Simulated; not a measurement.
The dubnium ion Db10+, configuration [Rn] 5f9. Calculated with a radial shooting solver on a logarithmic mesh with Libxc functionals: scalar-relativistic Kohn-Sham, SCAN, spin-polarised, spherical densities, finite nucleus; open shells are filled with parallel spins first (spin-orbit coupling, left out, can overturn this in heavy ions); meta-GGA in the generalised Kohn-Sham scheme; Fermi nuclear charge, rms radius 5.96 fm (estimated from 0.836 A^(1/3) + 0.57 fm).

Normalised radial functions P(r) = r R(r), r in bohr:

r          5d down  6s down
0.0008561   0.0000   0.1102
0.001319    0.0001   0.1364
0.002048    0.0004   0.1621
0.003154    0.0012   0.1784
0.004897    0.0036   0.1710
0.007604    0.0109   0.1177
0.01171     0.0315   0.0029
0.01819     0.0867  -0.1594
0.02801     0.2093  -0.2588
0.04349     0.4240  -0.1171
0.067       0.6082   0.2476
0.104       0.3846   0.2880
0.1615     -0.4461  -0.3313
0.2488     -0.8038  -0.2937
0.3863      0.4140   0.6538
0.595       1.4542   0.0079
0.9239      0.8623  -1.1890
1.423       0.1655  -0.7323
2.21        0.0073  -0.0997
3.431       0.0000  -0.0019

5d down: eigenvalue -353.16 eV, 2 radial nodes at r = 0.131, 0.345 bohr, <r> = 0.661 bohr, 90 % of the charge inside 0.952 bohr. 6s down: eigenvalue -238.95 eV, 5 radial nodes at r = 0.0118, 0.0505, 0.131, 0.285, 0.596 bohr, <r> = 1.04 bohr, 90 % of the charge inside 1.46 bohr.

Empty levels of this run are not shown, since the potential may be unsettled where no density lies.

Run time: the calculation behind this took 0.35 s on one thread (processor not recorded).
